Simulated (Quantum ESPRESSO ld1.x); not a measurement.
All-electron atom: the plutonium ion Pu90+ in [He] 2s2 (the NIST ground configuration). All-electron calculation, scalar-relativistic Kohn-Sham, LDA (Slater exchange, VWN5 correlation), spin-unpolarised, spherical densities, point nucleus. Program: ld1.x of Quantum ESPRESSO 7.5.

Normalised radial functions P(r) = r R(r), r in bohr:

| r | 1s | 2s |
|---|---|---|
| 0.001227 | 3.6757 | 1.4687 |
| 0.001487 | 4.1252 | 1.6375 |
| 0.001787 | 4.5854 | 1.8056 |
| 0.002148 | 5.0679 | 1.9754 |
| 0.002582 | 5.5633 | 2.1401 |
| 0.003103 | 6.0572 | 2.2903 |
| 0.00376 | 6.5502 | 2.4178 |
| 0.00452 | 6.9749 | 2.4948 |
| 0.005433 | 7.3216 | 2.5069 |
| 0.00653 | 7.5545 | 2.4295 |
| 0.00785 | 7.6352 | 2.2360 |
| 0.009511 | 7.5180 | 1.8813 |
| 0.01143 | 7.1837 | 1.3717 |
| 0.01374 | 6.6205 | 0.6847 |
| 0.01652 | 5.8421 | -0.1709 |
| 0.02001 | 4.8491 | -1.2019 |
| 0.02406 | 3.8031 | -2.2440 |
| 0.02892 | 2.7647 | -3.2237 |
| 0.03476 | 1.8346 | -4.0000 |
| 0.04178 | 1.0909 | -4.4326 |
| 0.05063 | 0.5509 | -4.4135 |
| 0.06085 | 0.2432 | -3.9367 |
| 0.07315 | 0.0886 | -3.1193 |
| 0.08792 | 0.0257 | -2.1603 |
| 0.1057 | 0.0056 | -1.2795 |
| 0.1281 | 0.0008 | -0.6085 |
| 0.1539 | 0.0001 | -0.2386 |
| 0.185 | 0.0000 | -0.0720 |

1s: eigenvalue -135070 eV, 0 radial nodes, <r> = 0.0132 bohr, 90 % of the charge inside 0.0244 bohr. 2s: eigenvalue -34107 eV, 1 radial node at r = 0.0160 bohr, <r> = 0.0536 bohr, 90 % of the charge inside 0.0835 bohr.

The calculation behind this took 0.7 s (wall time) on one thread (processor not recorded).
